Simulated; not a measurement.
Values are calculated unless marked as measured or tabulated.
Q: All-electron atom: Cf II in [Xe] 4f14 5d10 5f10 6s1.5 6p6 7s1 6d0.5 (fractional occupations, a model configuration). Code: a radial shooting solver on a logarithmic mesh with Libxc functionals. Model: scalar-relativistic Kohn-Sham, LDA (Slater exchange, VWN5 correlation), spin-polarised, spherical densities, finite nucleus; open shells are filled with parallel spins first (spin-orbit coupling, left out, can overturn this in heavy ions); Fermi nuclear charge, rms radius 5.84 fm (estimated from 0.836 A^(1/3) + 0.57 fm). Some entries of the table are withheld. Estimate them.

orbital  occ.  eigenvalue (hartree)  <r> (bohr)  <1/r> (bohr^-1)
1s up       1             -4975.756     0.01241            137.9
1s down     1             -4975.754     0.01241            137.9
2s up       1             -953.9679     0.05202            32.56
2s down     1             -953.9653     0.05202            32.56
2p up       3             -774.3854     0.04936            26.20
2p down     3             -774.3830     0.04936            26.20
3s up       1             -245.8913      0.1344            11.93
3s down     1             -245.8717      0.1344            11.93
3p up       3             -196.7614      0.1401            10.16
3p down     3             -196.7410      0.1401            10.16
3d up       5             -158.0737      0.1279            9.354
3d down     5             -158.0568      0.1278            9.354
4s up       1             -65.08364      0.2891            5.228
4s down     1             -65.06825      0.2891            5.227
4p up       3             -49.06967      0.3142            4.518
4p down     3             -49.05505      0.3142            4.518
4d up       5             -34.35448      0.3249            4.078
4d down     5             -34.33842      0.3248            4.079
4f up       7             -19.27331      0.3157            3.741
4f down     7             -19.25189      0.3156            3.741
5s up       1             -15.10179      0.5894            2.411
5s down     1             -15.03991      0.5887            2.415
5p up       3              -9.98856      0.6673            2.056
5p down     3              -9.91227      0.6663            2.060
5d up       5              -5.00692      0.7736            1.721
5d down     5              -4.91792      0.7723            1.725
6s up       1              -2.42221       1.295            1.024
6s down   0.5              -2.33159       1.301            1.019
6p up       3              -1.22566       1.635           0.7918
6p down     3              -1.15262       1.649           0.7835
5f up       7              -0.50778       1.166            1.152
5f down     3              -0.41604       1.184            1.142
7s up       1                   (1)       3.433              (2)
7s down     0                   (3)       3.537              (4)
6d up     0.5              -0.29131       2.824           0.4516
6d down     0              -0.24308       2.948           0.4354

A: 
(1) 7s up eigenvalue (hartree): -0.38694
(2) 7s up <1/r> (bohr^-1): 0.3630
(3) 7s down eigenvalue (hartree): -0.34334
(4) 7s down <1/r> (bohr^-1): 0.3534

Timing: the run behind this took 0.48 s of wall time on one thread (processor not recorded).
